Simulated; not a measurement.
CH2InNS⁻, that is InH2(NCS) with one electron more. Charge -1, multiplicity 2. Geometry r2SCAN-D4/def2-SVP, that of the neutral singlet.

```xyz
6

In    1.200    0.894    0.070
H     0.834    2.420   -0.595
H     2.525    0.093    0.781
N    -0.451   -0.350   -0.002
C    -1.416   -1.058   -0.079
S    -2.692   -1.998   -0.176
```

In the def2 sets In takes a core potential; there is no spin–orbit coupling. At PBE-D4/def2-TZVPD, r2SCAN-D4/def2-TZVPD, PBE0-D4/def2-TZVPD the highest occupied level of the charge -1 doublet lies above zero (up to 1.14 eV). By energy differences its removal costs 0.98 eV (vertical, to the charge 0 singlet, at PBE-D4/def2-TZVPD); a positive level beside a positive removal energy at the same level points to self-interaction error.

**Question.** Estimate the α-spin orbital energies around the gap (eV) with PBE-D4/def2-TZVPD, r2SCAN-D4/def2-TZVPD, PBE0-D4/def2-TZVPD.

**Answer.** 
```
orbital  PBE-D4/def2-TZVPD  r2SCAN-D4/def2-TZVPD  PBE0-D4/def2-TZVPD
 HOMO−5              -5.23                 -5.59               -6.81
 HOMO−4              -4.58                 -4.93               -5.95
 HOMO−3              -3.30                 -3.54               -4.44
 HOMO−2              -1.95                 -2.19               -3.10
 HOMO−1              -1.81                 -2.04               -2.93
   HOMO               1.14                  0.96                0.53
   LUMO               2.55                  2.87                2.92
 LUMO+1               2.64                  3.06                3.13
 LUMO+2               2.86                  3.28                3.41
 LUMO+3               3.11                  3.53                3.58
 LUMO+4               3.22                  3.53                3.88
 LUMO+5               3.34                  3.62                3.94
 β HOMO              -1.81                 -2.05               -2.94
 β LUMO               1.96                  2.40                2.66
```

Wall time of the runs with 6 atoms in the input: PBE-D4/def2-TZVPD single point, 3.4 s; PBE0-D4/def2-TZVPD single point, 4.9 s; r2SCAN-D4/def2-TZVPD single point, 7.5 s. They ran on 4 threads of Arm Neoverse V2. Launch command: `dft run in.yaml --threads 4 --pin off --events-out ev --progress --plain --max-ram 3916MiB`. This isn't a like-for-like benchmark. The hosts were shared, so the times are rough. The program was a development build.
